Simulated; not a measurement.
`C[CH2][Ga]([F])[F]` + `C[SeH]` → `C[Se][Ga]([F])[F]` + `CC` at 700 K and 1 bar (ligand exchange at a Ga–C bond).

Isolated molecules relaxed with PBE0-D4/def2-TZVP; ΔE leaves out vibrations. CCSD(T)/CBS adds triple-zeta CCSD(T) − MP2 to the extrapolated MP2 energy (def2 sets, frozen cores). This one scheme is used for every species. For Ga, Se outer-core shells are correlated without core-valence functions, which leaves a few kJ/mol of doubt a bond. Scalar relativity is left out up to krypton. Each species was taken in one conformer, which may not be the lowest.

```tsv
species	CCSD(T)/CBS energy (Eh)	H − E (kJ/mol)	S (J/(mol·K))
`C[CH2][Ga]([F])[F]`	-2202.73789	257.3	478.1
`C[SeH]`	-2441.15625	157.6	325.3
`C[Se][Ga]([F])[F]`	-4564.21286	184.8	502.7
`CC`	-79.71954	238.1	289.3
```

H − E and S are ideal-gas, rigid-rotor, harmonic terms from PBE0-D4/def2-TZVP, for one conformer and one mirror image of each species. 1 Eh = 2625.50 kJ/mol, R = 8.31446 J/(mol·K).

**Question.** By hand: ΔE, ΔH, ΔS and ΔG.

**Answer.** ΔE = (-4564.21286) + (-79.71954) − (-2202.73789) − (-2441.15625) = -0.03826 Eh = -100.5 kJ/mol. Δ(H − E) = 184.8 + 238.1 − 257.3 − 157.6 = 8.0, so ΔH = -92.5 kJ/mol. ΔS = 502.7 + 289.3 − 478.1 − 325.3 = -11.4 J/(mol·K). ΔG = -92.5 − 700 × (-11.4)/1000 = -84.5 kJ/mol.

**Question.** By hand: the equilibrium constant, and the temperature at which ΔG would vanish if ΔH and ΔS stayed fixed.

**Answer.** log₁₀ K = −ΔG/(RT ln 10) = 6.3. ΔG = 0 at ΔH/ΔS = 8114 K, far beyond where these terms or the molecules hold.

The number of gas molecules stays the same, so ΔS is small and ΔH decides. A doubt of 5 kJ/mol in ΔE shifts log₁₀ K by 0.4 here. Other conformers and mirror images would add mixing entropy, several J/(mol·K) or more a flexible species. Modes under 60 cm⁻¹, often nearly free rotors, make the harmonic entropy too high. These are equilibria of isolated gas molecules and say nothing of rates. Largest T1 diagnostic: 0.013 (customary marks: 0.02 for closed shells, 0.045 for open ones).

Wall-clock times of runs on species here (6 to 10 atoms): PBE0-D4/def2-TZVP relaxation (4 runs), 2.7 to 52 s each; PBE0-D4/def2-TZVP vibrational analysis (4 runs), 20 s to 3 min each. They ran on 2 to 4 threads of Arm Neoverse V1 (where recorded). Some hosts were shared, so the times are rough. The program was a development build.
